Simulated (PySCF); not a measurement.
The PySCF input, for a molecule with one Si–H bond (Si3–H9) stretched to 1.8 times its relaxed length:
```python
from pyscf import gto, scf, mcscf
import numpy

mol = gto.M(
    atom='''
O    -0.34204581    1.19478526   -1.37476638
Si   -0.04483154    0.11650891   -0.18039165
Si    2.22431779   -0.26325627   -0.49627047
Si   -1.64747051   -1.57371763   -0.20046571
Cl   -0.34242533    1.16974097    1.59224320
H    -1.11088987    1.75989090   -1.40488057
H     2.77081049   -1.08084981    0.59274766
H     3.05978515    0.93909477   -0.57801092
H     2.59833371   -1.61506549   -2.73161568
H    -3.03545185   -1.11237321   -0.05428350
H    -1.41143670   -2.54866989    0.86625215
H    -1.59554506   -2.30020035   -1.47390988
''',
    basis='sto-3g',
    verbose=4,
)

mf = scf.RHF(mol)
mf.kernel()
mc = mcscf.CASSCF(mf, 8, 10)
mc.fix_spin_(ss=0.0)
mc.kernel()
occ = numpy.linalg.eigvalsh(mc.fcisolver.make_rdm1(mc.ci, mc.ncas, mc.nelecas))[::-1]
ss = mc.fcisolver.spin_square(mc.ci, mc.ncas, mc.nelecas)[0]
print('natural occupations', occ.round(4), ' <S^2>', round(ss, 4))
```

Q: What does this run give for the natural occupations of the active orbitals, SCF-reference Mulliken (on the basis functions themselves) charges in atom order, nuclear repulsion energy, total energy, SCF-reference HOMO-LUMO gap?

A: 
```
Property                                                                                                                                                                                             Result
--------------------------------------------------------------------------------  -------------------------------------------------------------------------------------------------------------------------
natural occupations of the active orbitals                                                                                                                   2.00, 2.00, 1.99, 1.98, 1.57, 0.43, 0.02, 0.02
SCF-reference Mulliken (on the basis functions themselves) charges in atom order  O1 -0.51, Si2 0.67, Si3 0.47, Si4 0.48, Cl5 -0.44, H6 0.19, H7 -0.14, H8 -0.12, H9 -0.17, H10 -0.14, H11 -0.15, H12 -0.15
nuclear repulsion energy                                                                                                                                                                        430.1699 Eh
total energy                                                                                                                                                                                  -1389.2855 Eh
SCF-reference HOMO-LUMO gap                                                                                                                                                                         9.58 eV
```
